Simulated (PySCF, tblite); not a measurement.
Isomers of [C6H16PSi]- (charge -1), one GFN2-xTB conformer each. Single-point energies are computed at PBE0/pcSseg-1 (PySCF, gas phase, no added dispersion term), electronic only.

| SMILES | GFN2-xTB relative energy (kcal/mol) |
| --- | --- |
| CC[C@H](C)[P-][SiH](C)C | 0.0 |
| CC[P-]C[Si](C)(C)C | 30.0 |

Conformers: `[CH3:1][CH2:2][C@H:3]([CH3:4])[P-:5][SiH:6]([CH3:7])[CH3:8]` (charge -1) with C1–C2–C3–C4 -168°, C2–C3–P5–Si6 -162°, C3–P5–Si6–C7 47°; `[CH3:1][CH2:2][P-:3][CH2:4][Si:5]([CH3:6])([CH3:7])[CH3:8]` (charge -1) with C1–C2–P3–C4 -176°, C2–P3–C4–Si5 93°.

What does PBE0/pcSseg-1 give for the same structures?

| SMILES | PBE0/pcSseg-1 E (Eh) | PBE0/pcSseg-1 (kcal/mol) | GFN2-xTB (kcal/mol) | point group |
| --- | --- | --- | --- | --- |
| CC[C@H](C)[P-][SiH](C)C | -868.55802 | 0.0 | 0.0 | C1 |
| CC[P-]C[Si](C)(C)C | -868.54180 | 10.2 | 30.0 | C1 |

Both levels put the same isomer lowest. 

What happens when harmonic zero-point energies from GFN2-xTB frequencies are added?

```csv
SMILES,ZPE (kcal/mol),electronic (kcal/mol),with ZPE (kcal/mol)
CC[C@H](C)[P-][SiH](C)C,127.5,0.0,0.0
CC[P-]C[Si](C)(C)C,126.7,10.2,9.4
```

The zero-point energies span 0.8 kcal/mol. The order is unchanged.

Wall-clock times with 24 atoms in the input: PBE0/pcSseg-1 NMR shielding in PySCF (2 runs), 1.7 to 3.3 min each. They ran on one thread of Arm Neoverse N1 or Intel Xeon at 2.5 GHz. Each time covers all that its run computed. The hosts were shared with other jobs.
